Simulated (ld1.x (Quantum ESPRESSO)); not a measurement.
# u(r) = r·R(r): atom against pseudo-atom (Fr (Z = 87))

Columns: radius, all-electron u(r) and pseudo u(r) of the 6d shell (level -4.06 eV) of francium in the configuration [Xe] 4f14 5d10 6s2 6p6 6d0 7s0 7p0; PBE, scalar-relativistic, TM scheme, ld1.x (Quantum ESPRESSO) 7.5.

| r (bohr) | all-electron | pseudo |
| --- | --- | --- |
| 0.210 | -0.0661 | -0.0009 |
| 0.420 | -0.0423 | -0.0070 |
| 0.630 | 0.1554 | -0.0227 |
| 0.840 | 0.2022 | -0.0506 |
| 1.050 | 0.1303 | -0.0915 |
| 1.260 | 0.0120 | -0.1439 |
| 1.470 | -0.1107 | -0.2043 |
| 1.680 | -0.2201 | -0.2680 |
| 1.890 | -0.3105 | -0.3302 |
| 2.100 | -0.3814 | -0.3864 |
| 2.310 | -0.4347 | -0.4336 |
| 2.520 | -0.4726 | -0.4701 |
| 2.730 | -0.4978 | -0.4958 |
| 2.940 | -0.5127 | -0.5115 |
| 3.150 | -0.5194 | -0.5189 |
| 3.360 | -0.5196 | -0.5194 |
| 3.570 | -0.5148 | -0.5148 |
| 3.780 | -0.5060 | -0.5060 |
| 3.990 | -0.4941 | -0.4941 |
| 4.200 | -0.4797 | -0.4797 |
| 4.410 | -0.4631 | -0.4631 |
| 4.620 | -0.4449 | -0.4449 |
| 4.830 | -0.4254 | -0.4254 |
| 5.040 | -0.4050 | -0.4050 |
| 5.250 | -0.3841 | -0.3841 |
| 5.460 | -0.3629 | -0.3629 |

Q: How many radial nodes do the two functions have?

A: The all-electron 6d function has n − l − 1 = 3 (the table is too coarse to show those close to the nucleus); the pseudo-wave has 0, since the states of the same l below it are removed with the core.

Q: Where does each function peak?

A: Outermost all-electron maximum near 3.36 bohr, pseudo maximum near 3.36 bohr (to the table’s step).

Q: Is the pseudo-wave norm-conserving?

A: Yes: the TM scheme keeps the norm inside the radius equal to the all-electron one, which fixes the energy derivative of the logarithmic derivative at the level.

Time and hardware: the calculation behind this took 2.5 s (wall time) on one thread (processor not recorded).
